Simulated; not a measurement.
Reactions of `OCN[SiH3]`.

Gas-phase electronic energies from the program, PBE0-D4/def2-TZVP geometries. CBS: MP2 limit from def2 TZ/QZ plus the TZ coupled-cluster correction, frozen cores. This one scheme is used for every species. Functionals use def2-TZVPP. B3LYP here is the variant with VWN-RPA as its local correlation; programs differ in this. def2 core potentials past Kr. For Br, Ga, Ge, I, In, Sb outer-core shells are correlated without core-valence functions, which leaves a few kJ/mol of doubt a bond. Scalar relativity is left out up to krypton. Each species was taken in one conformer, which may not be the lowest.

| reaction | HF/CBS(def2) (kJ/mol) | B3LYP-D4 (kJ/mol) | MP2/CBS(def2) (kJ/mol) | CCSD(T)/CBS(def2) (kJ/mol) |
| --- | --- | --- | --- | --- |
| `OCN[SiH3]` + `FCOB[SiH3]` → `OCN[SiH2]F` + `COB[SiH3]` | -220 | -217 | -233 | -224 |
| `OCN[SiH3]` + `C=CBCl` → `C=CB(Cl)CO` + `N[SiH3]` | -25 | -35 | -40 | -38 |
| `OCN[SiH3]` + `COCI` → `[SiH3]OCI` + `CNCO` | -46 | -38 | -44 | -42 |
| `OCN[SiH3]` + `N=C(O)CS` → `OCN[SiH2]O` + `N=CCS` | -114 | -106 | -117 | -114 |
| `OCN[SiH3]` + `[SiH3][O][InH][Br]` → `OCN[SiH2]Br` + `[SiH3][O][InH2]` | 47 | 33 | 35 | 36 |
| `OCN[SiH3]` + `[CH3][SbH][OH]` → `[OH][SbH][SiH3]` + `CNCO` | 82 | 74 | 89 | 81 |
| `OCN[SiH3]` + `[CH3][GaH][CH]=O` → `C[SiH2]NCO` + `O=[CH][GaH2]` | -12 | -11 | -6 | -7 |
| `OCN[SiH3]` + `O[SiH3]` → `OCO[SiH3]` + `N[SiH3]` | 4 | 10 | 17 | 14 |
| `OCN[SiH3]` + `[SiH3][SiH2][BH][GeH3]` → `[SiH3]B[SiH2][SiH3]` + `OC[NH][GeH3]` | 59 | 56 | 61 | 58 |
| `OCN[SiH3]` + `C[B](F)[GeH3]` → `CB(F)[SiH3]` + `OC[NH][GeH3]` | 61 | 60 | 63 | 60 |

Largest T1 diagnostic: 0.017, for `O=[CH][GaH2]`.

Wall-clock times of runs on species here (6 to 14 atoms): PBE0-D4/def2-TZVPP single point (28 runs), 0.6 to 7 s each on 2 to 4 threads; CCSD(T)/def2-TZVPP single point (28 runs), 3.6 s to 6.4 min each on 2 to 4 threads, plus one NVIDIA H100 GPU for one of the runs. They ran on various AMD EPYC, Arm Neoverse and Intel Xeon processors (where recorded). Some hosts and some GPUs were shared with other jobs. The program was a development build.
